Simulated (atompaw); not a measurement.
**How hard is this nitrogen PAW (atompaw) potential?**

atompaw 4.2.0.5 input, output lines left out:

```
N 7
GGA-PBESOL scalarrelativistic loggrid 1500 logderivrange -7 5 301
2 2 0 0 0 0
2 1 0
0 0 0
c
v
v
1
1.40 1.20 1.30 1.05
y
-4.55
n
y
-0.95
n
custom rrkj gramschmidtortho besselshape
2 1 vpsmatchnc
1.40
0.90
1.40
1.40
```

The pseudo-atom Hamiltonian at the reference potential is diagonalised in spherical Bessel functions j_l(qr) that vanish at 20 bohr, with q² up to the cutoff. All-electron valence levels (Ry): 2s -4.9872, 2p -4.1758.

Q: How do the lowest levels (Ry) of each channel move with the cutoff, and are there ghosts?

A:

```tsv
cutoff (Ry)	s #1	p #1	d #1	d #2	f #1	f #2	Σ f·Δε (mRy)
8	-4.9233	-3.4079	-1.2164	-0.6216	-0.5930	-0.3755	128.0
10	-4.9571	-3.6442	-1.2329	-0.6287	-0.5936	-0.3759	60.4
15	-4.9808	-4.0012	-1.2529	-0.6372	-0.5941	-0.3763	13.0
18	-4.9851	-4.0715	-1.2611	-0.6407	-0.5942	-0.3764	4.3
21	-4.9862	-4.1160	-1.2645	-0.6422	-0.5942	-0.3764	2.1
25	-4.9867	-4.1522	-1.2668	-0.6432	-0.5942	-0.3764	1.1
35	-4.9872	-4.1738	-1.2703	-0.6448	-0.5943	-0.3765	0.2
40	-4.9872	-4.1751	-1.2711	-0.6451	-0.5943	-0.3765	0.2
400	-4.9873	-4.1759	-1.2722	-0.6456	-0.5943	-0.3765	0.0
```

Result: no extra level below or beside the all-electron valence levels (s, p, d, f tested); 10 mRy is reached at 18 Ry and 1 mRy at 30 Ry.

The cutoffs count occupied waves only; the empty 2p level needs 30 Ry at the loose tolerance.

The atompaw run behind this took 0.5 s of wall time on one thread (processor not recorded).
